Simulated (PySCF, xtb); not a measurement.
Bi(F)2(Et) (C2H5BiF2), SMILES C[CH2][Bi]([F])[F]. The values are those of a single conformer.

Harmonic wavenumbers (cm⁻¹) from GFN2-xTB (xtb) at its own minimum, in rising order: 55, 125, 136, 145, 248, 258, 395, 406, 518, 713, 955, 1005, 1087, 1212, 1232, 1417, 1465, 1495, 1500, 3006, 3023, 3029, 3058, 3061.

Q: What does PBE0-D3(BJ)/def2-SVP (PySCF 2.14.0) give at its own minimum? (The exact figures need the calculation; the answer reports its results.)

A: 58, 137, 141, 175, 242, 265, 463, 573, 583, 675, 933, 956, 1062, 1194, 1236, 1384, 1429, 1462, 1482, 3052, 3066, 3132, 3146, 3168. Paired by order, the mean absolute difference is 43 cm⁻¹ and the zero-point energies are 42.2 and 42.9 kcal/mol.
